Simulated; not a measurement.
Someone meant to run PBE0/3-21G on C$_{2}$HF$_{2}$O$_{2}$ (SMILES O=C(O)[C](F)F), doublet, at a GFN2-xTB geometry.

The program was given this input:
Input:
```yaml
crystal:
  periodic: [true, true, true]
  atoms:
    - {symbol: O, position_ang: [1.00908423, 1.50155229, 0.03543537]}
    - {symbol: C, position_ang: [0.71160733, 0.32632795, 0.04060336]}
    - {symbol: O, position_ang: [1.60255857, -0.67830943, 0.12156161]}
    - {symbol: C, position_ang: [-0.63484075, -0.16142983, -0.03898753]}
    - {symbol: F, position_ang: [-1.68096637, 0.62644498, -0.12569638]}
    - {symbol: F, position_ang: [-0.96947956, -1.43320129, -0.03424534]}
    - {symbol: H, position_ang: [2.50027146, -0.31452482, 0.17380460]}
basis:
  gaussian:
    orbitals: 3-21G.json
hamiltonian:
  xc: pbe0
magnetization: {spin_polarized: true, initial_magnetization: 1}
```
The basis file holds 3-21G in the JSON format of the Basis Set Exchange.

The log (banner, timings and long lists left out):

```
Error: YAML parse error: error: line 2 column 3: crystal: missing field `lattice` (a structure is typed as `lattice` and `atoms`, a molecule's as `atoms` in Å alone, or read from a run's directory, `checkpoint`)
 --> <input>:2:3
  |
1 | crystal:
2 |   periodic: [true, true, true]
  |   ^ crystal: missing field `lattice` (a structure is typed as `lattice` and `atoms`, a molecule's as `atoms` in Å alone, or read from a run's directory, `checkpoint`)
3 |   atoms:
4 |     - {symbol: O, position_ang: [1.00908423, 1.50155229, 0.03543537…
  |
```

Find the mistake and give the fix.

periodic was left true beside a Gaussian basis. The program stops before any SCF cycle: `Error: YAML parse error: error: line 2 column 3: crystal: missing field 'lattice' (a structure is typed as 'lattice' and 'atoms', a molecule's as 'atoms' in Å alone, or read from a run's directory, 'checkpoint')`. Mend: periodic: [false, false, false].
```diff
 crystal:
-  periodic: [true, true, true]
+  periodic: [false, false, false]
   atoms:
```
The mended run converges to -424.10860 Eh.
